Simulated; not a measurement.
Results of a calculation; reference values are marked as such.
All-electron atom: Pu+ in [Rn] 5f6 7s1 (the NIST ground configuration).

Code: a radial shooting solver on a logarithmic mesh with Libxc functionals. Model: scalar-relativistic Kohn-Sham, r2SCAN, spin-polarised, spherical densities, finite nucleus; open shells are filled with parallel spins first (spin-orbit coupling, left out, can overturn this in heavy ions); meta-GGA in the generalised Kohn-Sham scheme; Fermi nuclear charge, rms radius 5.8948 fm.

Energy parts (hartree):
total: -29552.6407
kinetic: 35025.1500
electron-nucleus: -75041.5929
Hartree: 10954.8989
exchange-correlation: -491.0966

Orbitals (lengths in bohr, moments of r in powers of bohr; r(max) is where P^2 peaks; r(90%) holds 90 % of the orbital's charge):
orbital,occ.,eigenvalue (hartree),r(max),<1/r>,<r^4>,r(90%)
1s up,1,-4495.021,0.007815,127.4,1.748e-07,0.0245
1s down,1,-4495.021,0.007815,127.4,1.748e-07,0.0245
2s down,1,-848.9403,0.04671,30.08,0.00002367,0.0868
2s up,1,-848.9400,0.04671,30.08,0.00002367,0.0868
2p down,3,-700.3034,0.04015,24.83,0.00002202,0.0851
2p up,3,-700.3033,0.04015,24.83,0.00002202,0.0851
3s up,1,-216.5177,0.1323,11.08,0.0008321,0.210
3s down,1,-216.4875,0.1323,11.08,0.0008319,0.210
3p up,3,-175.3260,0.1356,9.606,0.001009,0.221
3p down,3,-175.2944,0.1356,9.607,0.001009,0.221
3d up,5,-140.5704,0.1111,8.880,0.0007833,0.208
3d down,5,-140.5466,0.1111,8.880,0.0007830,0.208
4s up,1,-56.28755,0.2944,4.836,0.01660,0.442
4s down,1,-56.27280,0.2945,4.834,0.01661,0.442
4p up,3,-42.79324,0.3154,4.240,0.02324,0.481
4p down,3,-42.78350,0.3155,4.238,0.02324,0.481
4d up,5,-29.52078,0.3184,3.827,0.02911,0.511
4d down,5,-29.50886,0.3184,3.826,0.02909,0.511
4f up,7,-15.63145,0.2761,3.482,0.03257,0.526
4f down,7,-15.60617,0.2762,3.482,0.03243,0.526
5s up,1,-12.78385,0.6105,2.180,0.2979,0.906
5s down,1,-12.69629,0.6090,2.191,0.2934,0.902
5p up,3,-8.60203,0.6785,1.878,0.4922,1.03
5p down,3,-8.47716,0.6762,1.890,0.4837,1.02
5d up,5,-4.24148,0.7638,1.565,1.000,1.23
5d down,5,-4.08198,0.7606,1.576,0.9914,1.23
6s up,1,-2.11224,1.297,0.9321,7.284,2.02
6s down,1,-1.96892,1.306,0.9131,7.896,2.06
6p up,3,-1.10919,1.555,0.7337,18.61,2.55
6p down,3,-1.00601,1.574,0.7159,19.81,2.60
7s up,1,-0.34611,3.327,0.3319,360.5,5.39
5f up,6,-0.33857,0.9911,0.9816,14.16,2.26
5f down,0,-0.17641,0.9901,0.9499,26.52,2.46

The highest occupied level is 5f up at -9.213 eV. For comparison, the ionisation energy in NIST's Atomic Spectra Database is 11.5 eV (semi-empirical). In exact Kohn-Sham theory the highest level is minus the ionisation energy, but local and semilocal functionals leave it too shallow, through self-interaction and a potential that decays too fast; potentials with the right tail come closer. Spin moment in Bohr magnetons: 7. Summed over all electrons, <r^2> = 73.27 bohr^2, which gives a Langevin (diamagnetic) susceptibility term of -58 x 10^-6 cm^3/mol. The density falls to 0.001 e/bohr^3 at r = 4.56 bohr.

Timing: the run behind this took 0.4 s on one thread (processor not recorded).
